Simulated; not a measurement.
Trial structure: [SbH2]+, start shape: linear.

```xyz
3

Sb     0.0000     0.0000     0.0000
H      0.0000     0.0000     1.7194
H      0.0000     0.0000    -1.7194
```
Charge +1, spin multiplicity 1.

Where does a relaxation with frozen-core CCSD(T)/def2-TZVP with def2 ECPs, restricted as run take it?

After 4 energy evaluations the energy has fallen by 6.64 kJ/mol and the intended bonds are there, in a shape that is linear. The end point (D∞h): saddle of order 2, 1995i, 357i cm⁻¹. The lowest imaginary mode moves mainly H2, H3. The symmetry of the start probably held the run here.
Displaced along the imaginary mode, the structure relaxes by a further 313.5 kJ/mol and now the bonds are those of the previous point, in a shape that is bent, 91° (now against before: H–Sb 1.70 against 1.65 Å; sorted bond angles differing by up to 89°). The end point (C2v): minimum.

Final geometry:
```xyz
3

Sb     0.6645     0.0000     0.0000
H     -0.5306     0.0000     1.2102
H     -0.5306     0.0000    -1.2102
```

The log notes that the restricted HF determinant, a minimum among restricted ones, is lowered by spin polarisation, as is common in HF with low-lying triplets, stretched bonds or diradicals. Frozen orbitals beyond the core potentials: 4. At the first point: This linear structure has bending modes that are not degenerate, as happens for one component of a Π or Δ state; one real determinant describes such a state only in part, and the triplet of the same configuration is expected lower. At the first point: The multiplicity was held at 1; other spin states were not compared, and one may lie lower. Bonds are judged by distance (1.2 times the sum of covalent radii, 1.32 for bridging hydrogen, 1.5 where pieces are held stiffly; atoms across a flat four-ring of two O, N, S or halogen bridges, and doubly bridged s-block atoms, are not joined).
